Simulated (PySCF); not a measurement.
**Successive ionisation energies of rutherfordium**

Calculated with PySCF 2.14, two-component X2C-1e (Gaussian nucleus, no Breit or QED terms), each ion in its own even-tempered basis; GMP2 freezes the deep shells of the larger ions and drops the highest virtual spinors; eV.

```
    ion      configuration  GHF (screened spin-orbit)  GMP2 (screened spin-orbit)       NIST         kind
Rf(58+)          [Kr] 4d10                     3856.2                      3856.7   3857 ± 6  theoretical
Rf(59+)           [Kr] 4d9                     3936.7                      3937.2   3938 ± 7  theoretical
Rf(60+)           [Kr] 4d8                     4024.2                      4024.5  4025 ± 10  theoretical
Rf(61+)           [Kr] 4d7                     4114.0                      4113.8  4116 ± 12  theoretical
Rf(62+)           [Kr] 4d6                     4200.8                      4200.5  4203 ± 15  theoretical
Rf(63+)           [Kr] 4d5                     4285.2                      4284.9  4287 ± 19  theoretical
Rf(64+)           [Kr] 4d4                     4489.3                      4489.8  4489 ± 24  theoretical
Rf(65+)           [Kr] 4d3                     4576.2                      4576.6  4580 ± 30  theoretical
Rf(66+)           [Kr] 4d2                     4671.7                      4671.7  4670 ± 40  theoretical
Rf(67+)           [Kr] 4d1                     4759.6                      4759.5  4760 ± 40  theoretical
Rf(68+)               [Kr]                     5116.0                      5117.4  5130 ± 50  theoretical
Rf(69+)  [Ar] 3d10 4s2 4p5                     5199.8                      5201.3  5210 ± 50  theoretical
```
